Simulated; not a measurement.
Neutral thorium, configuration [Hg] 6p5.75 6d2 7s2 7p0.25 (fractional occupations, a model configuration).

Calculated with a radial shooting solver on a logarithmic mesh with Libxc functionals: scalar-relativistic Kohn-Sham, SOGGA, spin-unpolarised, spherical densities, point nucleus.

Energy parts (eV):
total: -719472.63
kinetic: 839597.23
electron-nucleus: -1815482.37
Hartree: 268552.51
exchange-correlation: -12139.99

Orbitals (lengths in bohr, moments of r in powers of bohr; r(max) is where P^2 peaks):
orbital  occ.  eigenvalue (eV)    r(max)   <1/r>
1s          2        -110029.0  0.008439   118.3
2s          2        -20404.17   0.04992   27.84
2p          6        -17068.61   0.04243   23.48
3s          2        -5114.651    0.1412   10.28
3p          6        -4183.881    0.1435   9.043
3d         10        -3351.033    0.1171   8.412
4s          2        -1286.558    0.3148   4.474
4p          6        -982.3772    0.3356   3.952
4d         10        -667.6685    0.3391   3.570
4f         14        -330.6437    0.2962   3.221
5s          2        -284.4394    0.6594   1.997
5p          6        -191.7140    0.7326   1.725
5d         10         -92.0731    0.8343   1.421
6s          2         -46.9798     1.410  0.8594
6p       5.75         -24.2577     1.673  0.6917
6d          2          -3.6418     2.392  0.4232
7s          2          -4.7773     3.471  0.3162
7p       0.25          -1.4037     4.742  0.2163

The highest occupied level is 7p at -1.404 eV. Summed over all electrons, <r^2> = 115.2 bohr^2, which gives a Langevin (diamagnetic) susceptibility term of -91.2 x 10^-6 cm^3/mol.

The calculation behind this needed 0.25 s on one thread (processor not recorded).
